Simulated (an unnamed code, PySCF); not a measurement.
Energy difference 18 R1 → P1 + 24 P2, each structure at its B3LYP-D3(BJ)/def2-SVP stationary point, reached from a drawn start (curvature not checked).
P1, C12H12 (SMILES C12C3C4C1C1C4C4C5C3C2C5C14) (charge 0, multiplicity 1, Z-matrix in Å and degrees):
```
C
H 1 1.0988
C 1 1.5562 2 115.25
H 3 1.0988 1 115.25 2 0.00
C 3 1.5561 4 115.25 1 146.48
H 5 1.0988 3 115.25 4 0.00
C 1 1.5562 2 115.25 3 -146.48
H 7 1.0988 1 115.25 2 0.00
C 7 1.5561 8 115.25 1 -146.48
H 9 1.0988 7 115.25 8 0.00
C 9 1.5562 10 115.25 7 -146.48
H 11 1.0988 9 115.25 10 0.00
C 7 1.5633 8 121.44 9 -106.76
H 13 1.0988 7 121.44 8 0.00
C 13 1.5561 14 115.25 7 -106.76
H 15 1.0988 13 115.25 14 0.00
C 15 1.5562 16 115.25 13 146.48
H 17 1.0988 15 115.25 16 0.00
C 13 1.5562 14 115.25 15 -146.48
H 19 1.0988 13 115.25 14 0.00
C 19 1.5562 20 115.25 13 -146.48
H 21 1.0988 19 115.25 20 0.00
C 21 1.5561 22 115.25 19 -146.48
H 23 1.0988 21 115.25 22 0.00
```
R1: C2H6 (SMILES CC), charge 0, multiplicity 1.
P2: CH4 (SMILES C), charge 0, multiplicity 1.

P less R. No zero-point or thermal terms.

Correlated levels freeze the cores. CBS(a, b) extrapolates the correlation energy as X⁻³ and adds the Hartree–Fock energy of set b.

The values were computed with the unnamed code; PySCF for the D3/D4 terms. No computed number here is a measurement.

PBE/def2-TZVPP gives 119.61 kcal/mol for the reaction energy.

Predict the shift from PBE, with its sign, for: PBE-D3(BJ)/def2-TZVPP, r2SCAN/def2-TZVPP, PBE0/def2-TZVPP, wB97M-V/def2-TZVPP, MP2/CBS(cc-pVTZ, cc-pVQZ), MP2/CBS(cc-pVTZ, cc-pVQZ) + ΔCCSD(T)/cc-pVDZ.

PBE-D3(BJ)/def2-TZVPP 0.10; r2SCAN/def2-TZVPP 5.65; PBE0/def2-TZVPP 9.24; wB97M-V/def2-TZVPP -1.60; MP2/CBS(cc-pVTZ, cc-pVQZ) -8.35; MP2/CBS(cc-pVTZ, cc-pVQZ) + ΔCCSD(T)/cc-pVDZ -2.51 kcal/mol. 3 of 6 lie above PBE; the widest gap is to PBE0/def2-TZVPP.
